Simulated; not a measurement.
AsBH6 (SMILES B.[AsH3]) moved off its minimum; all values from the program, cores frozen in correlated methods.
(charge 0, multiplicity 1)
```xyz
8

B      0.73230     1.32540     1.04955
H      1.68653     1.21943     1.20145
H      0.33573     2.38783     0.21477
H      0.02369     1.26244     1.92032
As    -0.21249    -0.26076    -0.02563
H      0.49663    -0.58352    -1.64397
H     -1.59841    -0.37344    -0.71764
H      0.05596    -1.44907     0.46652
```

Forces at MP2/cc-pVTZ (eV/Å):

```
atom      Fx      Fy      Fz
----  ------  ------  ------
B1    -9.944   3.693  -4.539
H2     9.293  -1.641   1.007
H3     0.881  -2.035   1.639
H4    -1.203   0.077   1.873
As5    0.658   4.821  -5.992
H6    -0.982   0.525   2.811
H7     0.650   0.138   1.073
H8     0.646  -5.579   2.128
```

Problem. Give the forces (eV/Å), the total energy and the dipole at CCSD(T)/cc-pVTZ.

Solution. 
| atom | Fx | Fy | Fz |
|---|---|---|---|
| B1 | -9.812 | 3.646 | -4.432 |
| H2 | 9.315 | -1.627 | 1.013 |
| H3 | 0.839 | -1.900 | 1.541 |
| H4 | -1.239 | 0.078 | 1.925 |
| As5 | 0.585 | 4.870 | -5.738 |
| H6 | -0.884 | 0.473 | 2.560 |
| H7 | 0.523 | 0.116 | 0.979 |
| H8 | 0.673 | -5.656 | 2.152 |
Energy -2262.6308 hartree, dipole 3.95 D.
